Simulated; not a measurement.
Reactions of `C[O][SnH]([SH])[Cl]`.

Gas-phase electronic energies from the program, PBE0-D4/def2-TZVP geometries. CBS: MP2 limit from def2 TZ/QZ plus the TZ coupled-cluster correction, frozen cores. This one scheme is used for every species. Functionals use def2-TZVPP. def2 core potentials past Kr. For Br, In, Se, Sn outer-core shells are correlated without core-valence functions, which leaves a few kJ/mol of doubt a bond. Scalar relativity is left out up to krypton. Each species was taken in one conformer, which may not be the lowest.

```csv
reaction,ωB97M-V (kcal/mol),PBE-D4 (kcal/mol),B2PLYP (kcal/mol),HF/CBS(def2) (kcal/mol),CCSD(T)/CBS(def2) (kcal/mol)
`C[O][SnH]([SH])[Cl]` + `C[S][Sn][Cl]` → `C[O][SnH]([Cl])[S]C` + `[SH][Sn][Cl]`,0.2,0.8,0.7,-0.3,0.4
`C[O][SnH]([SH])[Cl]` + `CBCl` → `C[O][SnH]([CH3])[SH]` + `ClBCl`,7.1,6.2,6.7,11.0,6.4
`C[O][SnH]([SH])[Cl]` + `[SH][Al]([Cl])[Br]` → `C[O][Sn]([SH])([Cl])[Cl]` + `[SH][AlH][Br]`,17.2,16.2,16.9,16.5,17.0
`C[O][SnH]([SH])[Cl]` + `[SiH3]C1CC1` → `C[O][SnH2][SH]` + `[SiH3][C@H]1C[C@@H]1Cl`,39.5,38.5,39.9,41.8,40.6
`C[O][SnH]([SH])[Cl]` + `[SiH3][SiH2]Cl` → `C[O][SnH]([Cl])[Cl]` + `[SiH3][SiH2]S`,2.5,2.2,2.5,1.5,2.5
`C[O][SnH]([SH])[Cl]` + `CO[Si](Cl)(Cl)[SeH]` → `C[O][SnH]([SH])[O]C` + `Cl[Si](Cl)(Cl)[SeH]`,21.7,19.5,21.6,26.3,20.9
`C[O][SnH]([SH])[Cl]` + `FC[SiH2]O[SiH3]` → `C[O][SnH]([Cl])[O][SiH3]` + `FC[SiH2]S`,17.3,15.8,17.8,19.9,16.6
`C[O][SnH]([SH])[Cl]` + `C1=CC1` → `[SH][SnH2][Cl]` + `COC1=CC1`,16.2,13.9,16.6,15.6,19.8
`C[O][SnH]([SH])[Cl]` + `C[O][InH2]` → `C[O][SnH]([Cl])[O]C` + `[SH][InH2]`,-5.9,-4.3,-5.7,-8.5,-5.7
`C[O][SnH]([SH])[Cl]` + CH₃OH → `C[O][SnH]([Cl])[O]C` + H₂S,10.1,11.2,9.4,9.2,9.4
```

Largest T1 diagnostic: 0.017, for `C[O][InH2]`.

Wall-clock times of runs on species here (3 to 14 atoms): PBE-D4/def2-TZVPP single point (30 runs), 0.2 to 8 s each on 2 to 4 threads, plus one NVIDIA H100 GPU for 7 of the runs; PBE0-D4/def2-TZVP vibrational analysis (18 runs), 2.9 s to 3.2 min each on 2 to 4 threads. They ran on various AMD EPYC, Arm Neoverse and Intel Xeon processors (where recorded). Some hosts and some GPUs were shared, and the program was a development build.
